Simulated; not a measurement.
Gas-phase electronic energies from the program, PBE0-D4/def2-TZVP geometries. CCSD(T)/CBS adds triple-zeta CCSD(T) − MP2 to the extrapolated MP2 energy (def2 sets, frozen cores). This one scheme is used for every species. DFT in def2-TZVPP. B3LYP here is the variant with VWN-RPA as its local correlation; programs differ in this. Scalar relativity is left out up to krypton. One conformer a species, not always the lowest.

`[BH2][Zn][CH2]C` + CH₄ → `C[CH2][Zn][CH3]` + BH₃  (formal exchange of groups at a Zn–B bond)

`[BH2][Zn][CH2]C`:

Cartesian coordinates in Å:
```
B -0.597 -2.116 -2.089
Zn -0.369 -0.455 -0.861
C -0.151 1.114 0.301
C 0.659 0.880 1.577
H 0.334 -2.726 -2.540
H -1.671 -2.547 -2.409
H 0.315 1.911 -0.293
H -1.149 1.490 0.557
H 0.202 0.119 2.217
H 1.676 0.541 1.360
H 0.750 1.789 2.182
```

CH₄:

Z-matrix (Å, degrees):
```
C
H 1 1.090
H 1 1.090 2 109.5
H 1 1.090 2 109.5 3 -120.0
H 1 1.090 2 109.5 3 120.0
```

`C[CH2][Zn][CH3]`:

```xyz
12

C    -1.877   -0.914    0.315
C    -0.669   -0.960   -0.621
Zn    0.764    0.305   -0.205
C     2.186    1.564    0.210
H    -2.357    0.069    0.315
H    -2.644   -1.643    0.031
H    -1.601   -1.131    1.350
H    -0.238   -1.968   -0.624
H    -0.989   -0.778   -1.653
H     2.432    1.544    1.275
H     1.895    2.586   -0.046
H     3.097    1.326   -0.347
```

BH₃:

Cartesian coordinates in Å:
```
B 0.000 0.000 0.000
H 0.512 -0.642 -0.866
H 0.639 0.336 0.950
H -1.151 0.306 -0.084
```

(1) Is it downhill or uphill in electronic energy at CCSD(T)/CBS, and by how much? (Estimate.)

(2) What do these levels give: PBE0-D4, B3LYP-D4, ωB97M-V, B2PLYP, PBE, r2SCAN, CCSD/def2-TZVPP, CCSD(T)/def2-TZVPP, HF/def2-QZVPP, MP2/def2-QZVPP, HF/CBS(def2), CCSD/CBS(def2)? (An estimate is asked.)

Largest T1 diagnostic among the species: 0.013.

Results:

(1) The program gave: Nearly level: ΔE = -0.02 eV.

(2) The calculation gave: PBE0-D4 0.04, B3LYP-D4 0.01, ωB97M-V 0.00, B2PLYP -0.03, PBE 0.06, r2SCAN 0.02, CCSD/def2-TZVPP -0.02, CCSD(T)/def2-TZVPP -0.02, HF/def2-QZVPP -0.01, MP2/def2-QZVPP -0.10, HF/CBS(def2) -0.01, CCSD/CBS(def2) -0.01 eV.

Wall-clock times of runs on species here (4 to 12 atoms): CCSD(T)/def2-TZVPP single point (2 runs), 0.55 to 0.85 s each on 2 threads; PBE0-D4/def2-TZVPP single point (4 runs), 0.25 to 11 s each on 2 to 4 threads; CCSD(T)/def2-QZVPP single point (2 runs), 4.6 to 4.8 s each on 2 threads; wB97M-V/def2-TZVPP single point (4 runs), 0.9 to 28 s each on 2 to 4 threads. They ran on AMD EPYC 7R13 or Arm Neoverse V2 (where recorded). Some hosts were shared with other jobs. The program was a development build.
